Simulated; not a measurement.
Reactions of `[F][Y]([F])[Cl]`.

Isolated molecules relaxed with PBE0-D4/def2-TZVP; ΔE leaves out vibrations. CCSD(T)/CBS is the MP2 limit (def2-TZVPP, def2-QZVPP) plus CCSD(T) − MP2 in def2-TZVPP, frozen cores. This one scheme is used for every species. def2 core potentials past Kr. For Ge, Se, V, Y outer-core shells are correlated without core-valence functions, which leaves a few kJ/mol of doubt a bond. Scalar relativity is left out up to krypton. One conformer a species, not always the lowest. Close contacts that the SMILES don't draw, and that count in the energies: Cl···B 2.18 Å in `B[SiH](N)Cl`.

**Question.** Order these by ΔE at CCSD(T)/CBS, lowest first. (Best estimate.)
A. `[F][Y]([F])[Cl]` + NH₃ → `[NH2][Y]([F])[Cl]` + H–F
B. `[F][Y]([F])[Cl]` + CH₄ → `[CH3][Y]([F])[F]` + HCl
C. `[F][Y]([F])[Cl]` + `C#C[SiH](Cl)Cl` → `[F][Y]([Cl])[Cl]` + `C#C[SiH](F)Cl`
D. `[F][Y]([F])[Cl]` + H₂O → `[OH][Y]([F])[F]` + HCl
E. `[F][Y]([F])[Cl]` + `[CH3][GeH]([OH])[SeH]` → `[OH][Y]([F])[Cl]` + `[CH3][GeH]([F])[SeH]`
F. `[F][Y]([F])[Cl]` + `B[SiH](N)Cl` → `[NH2][Y]([F])[Cl]` + `B[SiH](F)Cl`
G. `[F][Y]([F])[Cl]` + NH₃ → `[NH2][Y]([F])[F]` + HCl
H. `[F][Y]([F])[Cl]` + `[NH2][V]([NH2])(=[O])[OH]` → `[NH2][Y]([F])[F]` + `[NH2][V](=[O])([OH])[Cl]`

**Answer.** C (-46.2 kJ/mol), E (+19.7 kJ/mol), F (+42.0 kJ/mol), D (+57.7 kJ/mol), H (+65.8 kJ/mol), A (+122.8 kJ/mol), G (+132.0 kJ/mol), B (+260.8 kJ/mol).

Largest T1 diagnostic: 0.033, for `[NH2][V](=[O])([OH])[Cl]`, so its coupled-cluster energy is less sure.

Wall-clock times of runs on species here (2 to 10 atoms): PBE0-D4/def2-TZVPP single point (20 runs), 0.15 to 8 s each on 2 to 4 threads; CCSD(T)/def2-TZVPP single point (20 runs), 0.25 s to 4.4 min each on 2 to 4 threads, plus one NVIDIA H100 GPU for one of the runs. They ran on various AMD EPYC, Arm Neoverse and Intel Xeon processors (where recorded). Some hosts and some GPUs were shared, and the program was a development build.
